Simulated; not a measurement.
A set of 12 reactions (substitution), with CCSD(T)/CBS values in kJ/mol:

```tsv
reaction	ΔE
`CCCCCCCC` + HBr → `CCCCCCCBr` + CH₄	-4.4
`CC/C(O)=C/F` + NH₃ → `NC/C(O)=C\F` + CH₄	34.6
`C[SiH2]SS` + `CNBF` → `CN(C)BF` + `[SiH3]SS`	69.9
`C[Si](C)(O)P` + `OB(S)Cl` → `COB(S)Cl` + `C[SiH](O)P`	97.5
`C[S][Al]([NH2])[F]` + `O[SiH]` → `CO[SiH]` + `[NH2][Al]([F])[SH]`	29.0
`BO[SiH2]SC` + `FC1(S)CO1` → `CSC1(F)CO1` + `BO[SiH2]S`	-14.8
`N=C(F)C=O` + H–F → `N=C(F)F` + `C=O`	49.3
`[SiH3]C[Se][SiH3]` + `B[AsH2]` → `B[AsH]C[SiH3]` + `[SiH3][SeH]`	-23.5
`BrC1BO1` + H₂S → `SC1BO1` + HBr	-12.4
`ClCC(Cl)Cl` + HBr → `ClC(Cl)Br` + `CCl`	49.0
`[CH3][GaH][CH2]S` + `NB(F)S` → `CNB(F)S` + `S[CH2][GaH2]`	69.1
`N=C[SiH2]F` + `OCS` → `N=CSCO` + `F[SiH3]`	-12.9
```

Computed with an electronic-structure code on PBE0-D4/def2-TZVP structures; ΔE is electronic, products minus reactants. CBS: MP2 limit from def2 TZ/QZ plus the TZ coupled-cluster correction, frozen cores. This one scheme is used for every species. Double bonds are as drawn, so ΔE can hold a change between cis and trans. DFT in def2-TZVPP. B3LYP here is the variant with VWN-RPA as its local correlation; programs differ in this. For As, Br, Ga, Se outer-core shells are correlated without core-valence functions, which leaves a few kJ/mol of doubt a bond. Scalar relativity is left out up to krypton. Each species was taken in one conformer, which may not be the lowest. Close contacts that the SMILES don't draw, and that count in the energies: S···Ga 2.67 Å in `[CH3][GaH][CH2]S`; Ga···S 2.62 Å in `S[CH2][GaH2]`.

(1) Give the mean, mean absolute and largest difference (level minus CCSD(T)/CBS, kJ/mol) for: PBE-D4, r2SCAN-D4, PBE0-D4, B3LYP-D4, ωB97X-V, B2PLYP, PBE, r2SCAN, PBE0, HF/def2-QZVPP, MP2/def2-QZVPP, SCS-MP2/def2-QZVPP, MP2/CBS(def2), CCSD/CBS(def2). (Estimate.)

The largest T1 diagnostic in the set is 0.016, for `SC1BO1` (customary mark 0.02).

CCSD(T)/CBS is a level of theory with its own doubt, and the functionals carry their triple-zeta basis error, so these figures describe this set and don't rank the functionals.

## Answers

(1) The calculation gave: 
```
             level  mean  mean absolute  largest
            PBE-D4  -4.6            5.3    -12.8
         r2SCAN-D4  -3.7            4.2    -14.8
           PBE0-D4  -2.7            3.6    -11.9
          B3LYP-D4  -4.2            5.0    -12.2
           ωB97X-V  -3.6            4.2    -17.2
            B2PLYP  -3.6            3.7    -11.6
               PBE  -5.2            5.6    -14.4
            r2SCAN  -3.9            4.3    -15.6
              PBE0  -3.3            4.1    -14.6
     HF/def2-QZVPP  -4.0            8.6    -27.7
    MP2/def2-QZVPP   0.5            2.7     -7.5
SCS-MP2/def2-QZVPP  -1.1            1.5     -2.9
     MP2/CBS(def2)   1.2            3.7     -7.3
    CCSD/CBS(def2)   0.4            1.4      5.2
```

Wall-clock times of runs on species here (2 to 26 atoms): PBE-D4/def2-TZVPP single point (45 runs), 0.2 to 6 s each on 2 to 6 threads, plus one NVIDIA H100 GPU for 2 of the runs; B3LYP-D4/def2-TZVPP single point (45 runs), 0.25 to 15 s each on 2 to 6 threads, plus one NVIDIA H100 GPU for 2 of the runs; wB97X-V/def2-TZVPP single point (45 runs), 0.4 to 19 s each on 2 to 6 threads, plus one NVIDIA H100 GPU for 2 of the runs; CCSD(T)/def2-QZVPP single point (12 runs), 0.75 to 28 s each on 2 to 4 threads, plus one NVIDIA H100 GPU for 3 of the runs; PBE0-D4/def2-TZVP relaxation (45 runs), 0.6 s to 2.7 min each on 2 to 6 threads, plus one NVIDIA H100 GPU for 3 of the runs; PBE0-D4/def2-TZVP vibrational analysis (34 runs), 1.2 s to 3.8 min each on 2 to 4 threads. They ran on various AMD EPYC, Arm Neoverse and Intel Xeon processors (where recorded). Some hosts and some GPUs were shared with other jobs. The program was a development build.
